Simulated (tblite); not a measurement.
Species: C₅H₄F₂.
Atom-mapped SMILES: `[CH:1]#[C:2]/[C:3](=[CH:4]\[F:5])[CH2:6][F:7]` (hydrogens: H8 on C1; H9 on C4; H10, H11 on C6)

Computed with GFN2-xTB (tblite), gas phase: Langevin dynamics at 300 K from the optimised GFN2-xTB geometry, time step 0.5 fs, friction 0.01 fs⁻¹, 2000 steps.

Start geometry:
```
atom  x, y, z in Å
C1     -1.010    2.249    0.201
C2     -0.449    1.192    0.110
C3      0.217   -0.051    0.001
C4      1.544   -0.165    0.022
F5      2.352    0.893    0.149
C6     -0.674   -1.254   -0.148
F7      0.050   -2.412   -0.249
H8     -1.492    3.178    0.280
H9      2.082   -1.097   -0.059
H10    -1.333   -1.359    0.723
H11    -1.283   -1.172   -1.056
```

The statistics below take the 31 frames saved every 25 fs from 250 to 1000 fs; their kinetic temperature (all 3N coordinates) averages 293 K.

Question: How do the bond lengths spread?

Answer: 
| bond | start (Å) | mean (Å) | standard deviation (Å) | shortest (Å) | longest (Å) |
| --- | --- | --- | --- | --- | --- |
| C1≡C2 | 1.200 | 1.202 | 0.016 | 1.171 | 1.233 |
| C2–C3 | 1.415 | 1.411 | 0.025 | 1.352 | 1.458 |
| C3=C4 | 1.332 | 1.338 | 0.014 | 1.315 | 1.372 |
| C4–F5 | 1.338 | 1.345 | 0.026 | 1.287 | 1.394 |
| C3–C6 | 1.504 | 1.513 | 0.027 | 1.460 | 1.567 |
| C6–F7 | 1.369 | 1.374 | 0.026 | 1.321 | 1.424 |
| C1–H8 | 1.049 | 1.053 | 0.026 | 0.998 | 1.112 |
| C4–H9 | 1.079 | 1.082 | 0.024 | 1.042 | 1.140 |
| C6–H10 | 1.097 | 1.100 | 0.029 | 1.054 | 1.158 |
| C6–H11 | 1.097 | 1.097 | 0.029 | 1.044 | 1.158 |

Question: Give the same statistics for bond angles, one of each kind among heavy atoms.

Answer: 
```json
{"angle": "C1–C2–C3", "start (°)": "179.8", "mean (°)": "170.9", "standard deviation (°)": "4.0", "smallest (°)": "163.7", "largest (°)": "178.4"}
{"angle": "C2–C3–C4", "start (°)": "122.9", "mean (°)": "123.4", "standard deviation (°)": "3.2", "smallest (°)": "117.4", "largest (°)": "129.9"}
{"angle": "C2–C3–C6", "start (°)": "115.6", "mean (°)": "116.5", "standard deviation (°)": "3.9", "smallest (°)": "109.8", "largest (°)": "127.3"}
{"angle": "C4–C3–C6", "start (°)": "121.5", "mean (°)": "119.6", "standard deviation (°)": "3.6", "smallest (°)": "113.3", "largest (°)": "125.9"}
{"angle": "C3–C4–F5", "start (°)": "122.4", "mean (°)": "122.4", "standard deviation (°)": "3.1", "smallest (°)": "116.4", "largest (°)": "128.8"}
{"angle": "C3–C6–F7", "start (°)": "111.8", "mean (°)": "111.4", "standard deviation (°)": "3.8", "smallest (°)": "102.1", "largest (°)": "117.7"}
```

Question: Follow the torsion C2–C3–C6–F7 through every second one of these frames.

Answer: 
```csv
t (fs),C2–C3–C6–F7 (°)
250,-161
300,-137
350,-124
400,-123
450,-127
500,-135
550,-140
600,-135
650,-134
700,-142
750,-159
800,-169
850,-168
900,-163
950,-152
1000,-158
```

Largest departure from the start value over all these frames: C2–C3–C6–F7 57° (start 180°).

Question: How widely does the potential energy scatter, against a harmonic estimate?

Answer: Mean 0.35 eV above the start, standard deviation 0.065 eV, range 0.24 to 0.53 eV. For 27 classical harmonic modes at 300 K the canonical values are 27kT/2 = 0.35 eV and kT·√(27/2) = 0.095 eV.

The run is classical and short, so these are rough statistics of one trajectory.

The cost below is that of the whole dynamics run. Hardware: AMD EPYC 9R45, one thread, no GPU, shared host. Cost: 3.9 s, 0.18 GiB resident at most.
